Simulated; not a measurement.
One elementary step

Start structure (CH9GeN, singlet), relaxed at PBE0-D4/def2-TZVP:

Ge1  (0.836, -0.724, -1.375)
N2  (1.675, 0.384, -0.161)
H3  (1.775, -1.298, -2.462)
H4  (0.232, -1.886, -0.574)
H5  (-0.260, 0.109, -2.054)
H6  (-0.692, 0.669, 1.182)
C7  (-1.745, 0.457, 1.367)
H8  (2.399, -0.077, 0.373)
H9  (2.077, 1.212, -0.581)
H10  (-2.130, 1.136, 2.128)
H11  (-1.855, -0.571, 1.712)
H12  (-2.312, 0.591, 0.446)
(Å)

The step: GeNH₅ ([NH2][GeH3]) + CH₄ → CH₆Ge ([CH3][GeH3]) + NH₃; bonds formed: Ge1–C7, N2–H6; bonds broken: Ge1–N2, H6–C7. Basis: def2-TZVPP and def2-QZVPP; cores frozen in the correlated methods. Filled d shells of the heavier atoms are correlated. The def2 sets are not built for correlating such inner shells, so the correlated values are less sure here. Extrapolation: Hartree–Fock as exp(−7.88 √X), correlation as X^−2.97. Energies below are by CCSD(T) at an estimated basis limit (MP2 extrapolated from triple and quadruple zeta, plus CCSD(T) − MP2 in triple zeta).

Task: What are the electronic barrier and the energy of the step, from the start structure to the end structure? (To be estimated.)

Result: By the calculation: Barrier 2.743 eV; step energy 0.084 eV (uphill); reverse barrier, their difference, 2.659 eV. Barrier and step energy count from the start structure, the reverse barrier from the end structure.

The saddle point: One imaginary mode of 990i cm⁻¹.
| pair | start (Å) | saddle (Å) | end (Å) |
| --- | --- | --- | --- |
| Ge1–C7 | 3.95 | 2.51 | 1.95 |
| N2–H6 | 2.74 | 1.14 | 1.01 |
| Ge1–N2 | 1.84 | 2.00 | 3.49 |
| H6–C7 | 1.09 | 1.62 | 4.20 |

Zero-point energy (harmonic, PBE0-D4): ZPE is 2.574 eV at the start and 2.497 eV at the saddle, so the barrier goes from 2.743 to 2.666 eV.

The T1 diagnostic stays at or below 0.012.

Labels in which every atom is bracketed show which atoms are joined, not bond orders.

For scale, one of the runs: CCSD(T)/def2-TZVPP, 236 basis functions (an equivalent command: `dft run in.yaml --threads 4`). Hardware: 4 CPU threads, shared host. Wall time 2.2 min; peak host memory 4.4 GiB.
